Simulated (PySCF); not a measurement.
Cl$_{2}$Ge (SMILES [Cl][Ge][Cl]), singlet, geometry from GFN2-xTB; PBE/def2-SVP, IEF-PCM(chloroform) (PySCF).

Here is a job for PySCF.
```python
from pyscf import gto, scf, dft, solvent

mol = gto.M(
    atom='''
Ge    0.03708706   -0.04229772    0.71659349
Cl    1.00471861    1.32222639   -0.65255028
Cl   -1.07452955   -1.24260715   -0.69633159
''',
    basis='def2-svp',
    verbose=4,
)

mf = dft.RKS(mol)
mf.xc = 'pbe'
mf = mf.PCM()
mf.with_solvent.method = 'IEF-PCM'
mf.with_solvent.eps = 4.7113
mf.with_solvent.vdw_scale = 1.4
mf.kernel()
```

The log (banner, timings and long lists left out):

```
PySCF version 2.14.0

[INPUT] verbose = 4
[INPUT] num. atoms = 3
[INPUT] num. electrons = 66
[INPUT] charge = 0
[INPUT] spin (= nelec alpha-beta = 2S) = 0
[INPUT] symmetry False subgroup None
[INPUT] Mole.unit = angstrom
[INPUT] Symbol           X                Y                Z      unit          X                Y                Z       unit  Magmom
[INPUT]  1 Ge     0.037087060000  -0.042297720000   0.716593490000 AA    0.070084386165  -0.079931106494   1.354165438746 Bohr   0.0
[INPUT]  2 Cl     1.004718610000   1.322226390000  -0.652550280000 AA    1.898643005154   2.498645751772  -1.233141311708 Bohr   0.0
[INPUT]  3 Cl    -1.074529550000  -1.242607150000  -0.696331590000 AA   -2.030566562252  -2.348187193926  -1.315875996983 Bohr   0.0

nuclear repulsion = 312.657598177741
number of shells = 28
number of NR pGTOs = 146
number of NR cGTOs = 68
basis = def2-svp
ecp = {}

******** <class 'pyscf.solvent._attach_solvent.PCMRKS'> ********
method = PCMRKS
initial guess = minao
damping factor = 0
level_shift factor = 0
DIIS = <class 'pyscf.scf.diis.CDIIS'>
diis_start_cycle = 1
diis_space = 8
diis_damp = 0
SCF conv_tol = 1e-09
SCF conv_tol_grad = None
SCF max_cycles = 50
direct_scf = True
direct_scf_tol = 1e-13
XC library pyscf.dft.libxc version 7.1.2
    S. Lehtola, C. Steigemann, M. J. T. Oliveira, and M. A. L. Marques,  SoftwareX 7, 1–5 (2018)
XC functionals = pbe
    J. P. Perdew, K. Burke, and M. Ernzerhof,  Phys. Rev. Lett. 77, 3865 (1996)
    J. P. Perdew, K. Burke, and M. Ernzerhof,  Phys. Rev. Lett. 78, 1396 (1997)
    J. P. Perdew, K. Burke, and M. Ernzerhof,  Phys. Rev. Lett. 77, 3865 (1996)
    J. P. Perdew, K. Burke, and M. Ernzerhof,  Phys. Rev. Lett. 78, 1396 (1997)
radial grids:
    Treutler-Ahlrichs [JCP 102, 346 (1995); DOI:10.1063/1.469408] (M4) radial grids

becke partition: Becke, JCP 88, 2547 (1988); DOI:10.1063/1.454033
pruning grids: <function nwchem_prune>
grids dens level: 3
symmetrized grids: False
atomic radii adjust function: <function treutler_atomic_radii_adjust>
small_rho_cutoff = 0
******** <class 'pyscf.solvent.pcm.PCM'> (In testing) ********

WARN: PCM is an experimental feature. It is still in testing.
Features and APIs may be changed in the future.

lebedev_order = 29 (302 grids per sphere)
eps = 4.7113
frozen = False
Set gradient conv threshold to 3.16228e-05
Initial guess from minao.
tot grids = 58400
PCM E_diel = -0.000192274940591336
Solvent Energy = -0.000192274940591336
init E= -2995.72450700633
  HOMO = -0.256805618954952  LUMO = -0.111808825550564  gap/eV = 3.94556
PCM E_diel = -0.00608608722230171
Solvent Energy = -0.00608608722230171
cycle= 1 E= -2996.17570826721  delta_E= -0.451  |g|= 0.607  |ddm|=  1.8
  HOMO = -0.215674765644878  LUMO = -0.1518960045445  gap/eV = 1.73551
PCM E_diel = -0.0115594467058892
Solvent Energy = -0.0115594467058892
cycle= 2 E= -2995.87651120914  delta_E= 0.299  |g|= 1.21  |ddm|= 1.84
  HOMO = -0.241906175873989  LUMO = -0.118038046287816  gap/eV = 3.37062
PCM E_diel = -0.0025952130566117
Solvent Energy = -0.0025952130566117
cycle= 3 E= -2996.24671504195  delta_E= -0.37  |g|= 0.114  |ddm|=  1.4
  HOMO = -0.246792030541958  LUMO = -0.128125061033598  gap/eV = 3.22909
PCM E_diel = -0.000948264573780438
Solvent Energy = -0.000948264573780438
cycle= 4 E= -2996.2510090045  delta_E= -0.00429  |g|= 0.0371  |ddm|= 0.196
  HOMO = -0.248797799967129  LUMO = -0.129100072630106  gap/eV = 3.25714
PCM E_diel = -0.00112867758049966
Solvent Energy = -0.00112867758049966
cycle= 5 E= -2996.25137729077  delta_E= -0.000368  |g|= 0.00626  |ddm|= 0.0387
  HOMO = -0.247884020638394  LUMO = -0.128181756693718  gap/eV = 3.25726
PCM E_diel = -0.00118401035750774
Solvent Energy = -0.00118401035750774
cycle= 6 E= -2996.25139218187  delta_E= -1.49e-05  |g|= 0.000808  |ddm|= 0.0115
  HOMO = -0.247904901402364  LUMO = -0.128158420104882  gap/eV = 3.25847
PCM E_diel = -0.00118769499383421
Solvent Energy = -0.00118769499383421
cycle= 7 E= -2996.25139239227  delta_E= -2.1e-07  |g|= 0.000143  |ddm|= 0.00106
  HOMO = -0.247906371562315  LUMO = -0.128150945856977  gap/eV = 3.25871
PCM E_diel = -0.0011882427252592
Solvent Energy = -0.0011882427252592
cycle= 8 E= -2996.25139239862  delta_E= -6.35e-09  |g|= 2.97e-05  |ddm|= 0.000228
  HOMO = -0.247907525652065  LUMO = -0.128152672633642  gap/eV = 3.25870
PCM E_diel = -0.00118840937742078
Solvent Energy = -0.00118840937742078
cycle= 9 E= -2996.25139239894  delta_E= -3.17e-10  |g|= 9e-06  |ddm|= 6.21e-05
  HOMO = -0.24790694322214  LUMO = -0.12815201939588  gap/eV = 3.25870
PCM E_diel = -0.00118842665415519
Solvent Energy = -0.00118842665415519
Extra cycle  E= -2996.25139239891  delta_E= 3.46e-11  |g|= 1.39e-05  |ddm|= 3.03e-05
converged SCF energy = -2996.25139239891
```
